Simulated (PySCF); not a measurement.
Compounds:

A. `OC1COC1`
B. SMILES C(=C)[Si@](O)(C=O)[SiH2]P
C. `C#C[Si@](Cl)([SiH2]N)C(=C)C`

Spectrum 1. 1H NMR (500 MHz, computed): δ 12.25 (m, 1H), 6.70 (m, 1H), 6.42 (m, 1H), 6.30 (m, 1H), 3.88 (m, 1H), 3.83 (m, 1H), 2.29 (br s, 1H), 1.13 (m, 2H). 13C{1H} NMR (computed): δ 250.3 (CH), 146.0 (CH2), 138.8 (CH).

Spectrum 2. 1H NMR (500 MHz, computed): δ 6.15 (m, 1H), 6.06 (m, 1H), 5.17 (d, 1H), 4.88 (d, 1H), 2.25 (s, 1H), 2.21 (s, 3H), 0.13 (br s, 2H). 13C{1H} NMR (computed): δ 152.9 (C), 135.4 (CH2), 106.7 (CH), 89.0 (C), 25.6 (CH3).

Spectrum 3. 1H NMR (500 MHz, computed): δ 5.09 (m, 2H), 4.76 (m, 1H), 4.53 (m, 2H), 0.93 (br s, 1H). 13C{1H} NMR (computed): δ 86.1 (CH2), 71.6 (CH).

[PySCF: GFN2-xTB geometry; shieldings: GIAO PBE0/pcSseg-1; no relativistic terms; a single conformation; rapidly exchanging positions averaged; no solvent model]

Scale: 1H (σ = 31.72 ppm), 13C (σ = 186.93 ppm) vs TMS (reference shieldings calculated alike). Splittings of carbon signals by F and P are missing where no couplings were computed. Where no couplings were computed, multiplicities follow the n + 1 count of equivalent neighbours, and m marks all less simple cases (inequivalent or close neighbours, rings, F or P nearby). Shifts are as computed. Against solution values, carbons near 30 ppm lie about +3 ppm off and those near 130 ppm about +5 ppm. Of 1309 compounds with measured shifts, 239 miss one by over three times the rms of a fit or turn the order of signals round; such compounds aren't used in these exercises. OH and NH positions are gas-phase values without hydrogen bonding to other molecules.

Match each spectrum to its structure.

Answers

1–B, 2–C, 3–A.

- Spectrum 1 (B): 3 13C signals; δC 146.0 is a terminal =CH2 carbon; δC 138.8 is an alkene CH.
- Spectrum 2 (C): 5 13C signals; δC 152.9 is a fully substituted alkene carbon; δC 135.4 is a terminal =CH2 carbon.
- Spectrum 3 (A): 2 13C signals; δC 86.1 is an sp3 CH2 bonded to O; δC 71.6 is an sp3 CH bonded to O.

Cost: 3 timed runs behind this (PBE0/pcSseg-1 NMR shielding; inputs of 11 to 19 atoms) needed 18 to 90 s of wall time each, on one thread of various Arm Neoverse and Intel Xeon processors. The hosts were shared with other jobs.
